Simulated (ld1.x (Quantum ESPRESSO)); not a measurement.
**Building the ultrasoft potential for rubidium (Rb) (revPBE, scalar-relativistic).**

ld1.x (Quantum ESPRESSO) 7.5 input, shortened:

```
&input
   title='Rb', zed=37., rel=1, dft='REVPBE', iswitch=3,
   config='[Kr] 4d-2 5s1 5p0'
 /
 &inputp
   pseudotype=3, tm=.true., lloc=2,
   nlcc=.false.,
   which_augfun='PSQ', rmatch_augfun_nc=.true.
 /
5
4S  1  0   2.00   0.00  1.90  2.35  0.0
5S  2  0   1.00   0.00  1.90  2.35  0.0
4P  2  1   6.00   0.00  2.40  3.30  0.0
5P  3  1   0.00   0.00  2.40  3.30  0.0
4D  3  2  -2.00   0.25  3.10  3.10  0.0
 &test
   configts(1)='4s2 4p6 5s1 5p0'
 /
```

All-electron outer shells of the reference configuration (revPBE, scalar-relativistic, ld1.x):

```csv
shell,level (eV),outermost node (bohr),outermost maximum (bohr)
3d,-103.95,–,0.39
4s,-31.91,0.62,1.27
4p,-15.98,0.64,1.42
5s,-2.18,1.79,4.49
5p,-0.76,2.21,6.21
```

What the tests gave:

| Property | Result |
| --- | --- |
| Configuration tests | test run stopped at test 1 of 5 (negative rho) |
| Lowest eigenvalue of the overlap operator | -0.65 (p channel); it is negative, so in a basis up to 400 Ry S is not positive definite and the file is unfit for use |
| Density cutoff estimated by the generator | 79 Ry |

The ghost test of this file was not conclusive. Its overlap operator is not positive definite in a basis up to 400 Ry (lowest eigenvalue p -0.65), so the file is unfit for use: the generalised eigenproblem breaks down once the basis is large enough, and its test numbers describe a broken file.

Generation and tests took about 0.86 s on one core of a shared server CPU.
